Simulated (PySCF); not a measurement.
Molfile (atoms numbered from 1):
```
C4H6F4Si
     RDKit          3D

 15 14  0  0  0  0  0  0  0  0999 V2000
    2.0429   -0.5235    0.2701 C   0  0  0  0  0  0  0  0  0  0  0  0
    0.6265   -0.9525    0.1774 C   0  0  0  0  0  0  0  0  0  0  0  0
   -0.4128   -0.1484   -0.0362 C   0  0  0  0  0  0  0  0  0  0  0  0
   -0.4098    1.7273   -0.2768 Si  0  0  0  0  0  4  0  0  0  0  0  0
    0.5987    2.3395    0.8206 F   0  0  0  0  0  0  0  0  0  0  0  0
   -1.7805   -0.7332   -0.1297 C   0  0  0  0  0  0  0  0  0  0  0  0
   -1.8276   -2.0730   -0.0881 F   0  0  0  0  0  0  0  0  0  0  0  0
   -2.3958   -0.3766   -1.2788 F   0  0  0  0  0  0  0  0  0  0  0  0
   -2.5904   -0.3025    0.8587 F   0  0  0  0  0  0  0  0  0  0  0  0
    2.4248   -0.7490    1.2655 H   0  0  0  0  0  0  0  0  0  0  0  0
    2.1610    0.5376    0.0766 H   0  0  0  0  0  0  0  0  0  0  0  0
    2.6417   -1.0906   -0.4418 H   0  0  0  0  0  0  0  0  0  0  0  0
    0.4634   -2.0181    0.3008 H   0  0  0  0  0  0  0  0  0  0  0  0
    0.1588    2.0703   -1.5719 H   0  0  0  0  0  0  0  0  0  0  0  0
   -1.7054    2.3007    0.0318 H   0  0  0  0  0  0  0  0  0  0  0  0
  1  2  1  0
  2  3  2  0
  3  4  1  0
  4  5  1  0
  3  6  1  0
  6  7  1  0
  6  8  1  0
  6  9  1  0
  1 10  1  0
  1 11  1  0
  1 12  1  0
  2 13  1  0
  4 14  1  0
  4 15  1  0
M  END
```

[PySCF: geometry: GFN2-xTB; σ from GIAO-PBE0/pcSseg-1; relativity neglected; rapidly exchanging positions averaged; a single conformation; gas phase]

Scale: TMS for ¹³C (σ = 186.93 ppm) and ¹H (σ = 31.72 ppm) and ²⁹Si (σ = 349.16 ppm); ¹⁹F (σ = 170.95 ppm) against CFCl3 (reference shieldings calculated alike).

```tsv
atoms	nucleus	count	Hirshfeld charge	δ (ppm)
H13	¹H	1	0.05	?
C1	¹³C	1	-0.11	21.8
F7/F8/F9	¹⁹F	3	-0.09	-77.0
F5	¹⁹F	1	-0.20	?
Si4	²⁹Si	1	0.41	-7.8
H14/H15	¹H	2	-0.07	5.50
H10/H11/H12	¹H	3	0.05	2.25
C2	¹³C	1	0.00	?
C6	¹³C	1	0.25	133.7
C3	¹³C	1	-0.15	132.3
```

Fill in the missing shifts.

## Answers


- C2: 159.8 ppm, alkene CH; as expected for a trigonal carbon in a double bond
- H13: 7.47 ppm, hydrogen on an alkene CH; attached to an sp2 carbon and in the plane of the double bond
- F5: -222.0 ppm, fluorine bonded to Si

Shifts are as computed. Against solution values, carbons near 30 ppm lie about +3 ppm off and those near 130 ppm about +5 ppm. Of 1211 compounds with measured shifts, 218 miss one by over three times the rms of a fit or turn the order of signals round; such compounds aren't used in these exercises. Unscaled 19F shifts against computed CFCl3 carry errors that often reach 10 to 50 ppm.

The PBE0/pcSseg-1 NMR shielding run behind this (15 atoms in its input) took 63 s (wall time) on one thread (processor not recorded).
